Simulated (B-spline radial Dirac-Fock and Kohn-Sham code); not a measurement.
## Kohn-Sham estimates against Dirac-Fock for the levels of Ts

System: the Ts atom, [Rn] 5f14 6d10 7s2 7p5 (predicted ground configuration).

The density-functional columns are spherical, spin-unpolarised Dirac-Kohn-Sham results without Breit or QED terms: −ε is minus the orbital energy of the initial state and ΔSCF the difference of two total energies, and "half-occupied" is minus the orbital energy with half an electron removed (Slater transition state). The reference in the last column comes from Dirac-Fock ΔSCF + Breit + QED. All numbers are from a radial atomic solver, in eV; a selection of levels is shown. For the 1s level of heavy atoms much of the gap between ΔSCF and the reference is the Breit and QED part, -1797.1 eV here; for other levels the error of the functional can be larger.

| level | PBE ΔSCF | LDA ΔSCF | LDA half-occupied | PBE0 −ε | Dirac-Fock |
| --- | --- | --- | --- | --- | --- |
| 1s | 217444.5 | 217282.5 | 217284.5 | 216490.6 | 215422.5 |
| 2s | 45187.0 | 45155.9 | 45155.8 | 45063.2 | 45054.6 |
| 2p1/2 | 44380.2 | 44360.5 | 44360.2 | 44124.9 | 43989.2 |
| 2p3/2 | 30212.0 | 30209.1 | 30208.9 | 30097.0 | 30160.2 |
| 3s | 12249.7 | 12241.4 | 12241.2 | 12240.7 | 12316.3 |
| 3p1/2 | 11765.4 | 11760.6 | 11760.5 | 11738.2 | 11778.6 |
| 3p3/2 | 8324.6 | 8324.1 | 8324.0 | 8314.2 | 8386.4 |
| 3d3/2 | 7517.5 | 7517.6 | 7517.5 | 7485.9 | 7538.2 |
| 3d5/2 | 6964.1 | 6964.3 | 6964.2 | 6937.9 | 6998.3 |
| 4s | 3596.2 | 3593.0 | 3592.9 | 3600.5 | 3657.8 |
| 4p1/2 | 3343.7 | 3342.1 | 3342.0 | 3343.4 | 3388.1 |
| 4p3/2 | 2349.0 | 2348.3 | 2348.3 | 2351.2 | 2400.9 |
| 4d3/2 | 1946.4 | 1946.4 | 1946.3 | 1942.9 | 1980.4 |
| 4d5/2 | 1794.0 | 1794.1 | 1794.0 | 1791.1 | 1829.1 |
| 4f5/2 | 1269.2 | 1269.6 | 1269.5 | 1257.6 | 1278.2 |
| 4f7/2 | 1223.5 | 1223.9 | 1223.8 | 1212.4 | 1234.1 |
| 5s | 989.3 | 989.4 | 989.3 | 990.6 | 1018.9 |
| 5p1/2 | 871.5 | 872.0 | 872.0 | 870.9 | 893.3 |
| 5p3/2 | 576.9 | 576.4 | 576.3 | 578.1 | 604.8 |
| 5d3/2 | 402.5 | 402.3 | 402.3 | 401.0 | 419.5 |
| 5d5/2 | 362.1 | 361.9 | 361.8 | 360.8 | 379.4 |
| 5f5/2 | 152.9 | 153.0 | 152.9 | 147.7 | 153.4 |
| 5f7/2 | 143.6 | 143.6 | 143.6 | 138.5 | 144.4 |
| 6s | 211.2 | 211.7 | 211.6 | 209.7 | 221.5 |
| 6p1/2 | 165.2 | 165.8 | 165.7 | 162.9 | 171.5 |
| 6d3/2 | 39.97 | 40.22 | 40.15 | 36.49 | 39.23 |
| 6d5/2 | 33.48 | 33.67 | 33.61 | 30.16 | 33.01 |
| 7s | 28.56 | 28.80 | 28.75 | 26.09 | 29.64 |
| 7p | 10.88 | 11.13 | 11.08 | 8.13 | 10.09 |

Task: Order the estimates of the K (1s) level by their distance from the Dirac-Fock value, nearest first.
A. LDA half-occupied
B. LDA ΔSCF
C. PBE0 −ε
D. PBE ΔSCF

Result: C (1068.1 eV), B (1860.0 eV), A (1862.0 eV), D (2022.0 eV).

An eigenvalue near the reference for a deep level is a cancellation of errors: it lacks relaxation, carries self-interaction and omits Breit and QED terms.

Values without a named source are computed, but for edge energies of neutral atoms, which are taken from tables.
